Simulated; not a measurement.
Reaction (formal exchange of groups at a B–C bond): `CCB(C)F` + `F[SiH3]` → `CB(F)[SiH2]F` + `CC`

Calculated with an electronic-structure code (gas phase, PBE0-D4/def2-TZVP geometries, no zero-point term in ΔE). CCSD(T)/CBS is the MP2 limit (def2-TZVPP, def2-QZVPP) plus CCSD(T) − MP2 in def2-TZVPP, frozen cores. This one scheme is used for every species. Functionals use def2-TZVPP. Each species was taken in one conformer, which may not be the lowest.

```
        level  ΔE (kJ/mol)
      ωB97M-V         37.3
MP2/CBS(def2)         40.3
```

Q: What does CCSD(T)/CBS give? (An estimate is asked.)

A: the program gave: +35.1 kJ/mol. The listed levels differ from it by 2.2, 5.2 kJ/mol.

Largest T1 diagnostic among the species: 0.013.

From PBE to PBE0 (25 % exact exchange), in def2-TZVPP and without D4, ΔE moves by +5.6 kJ/mol.

CCSD(T)/CBS has its own doubt, a few kJ/mol and more with outer-core shells, so smaller differences from it don't rank the levels.

Wall times of runs on species here: CCSD(T)/def2-QZVPP single point (2 runs), 13 s to 4.8 min each. They ran on 2 threads (processor not recorded). Development build of the program.
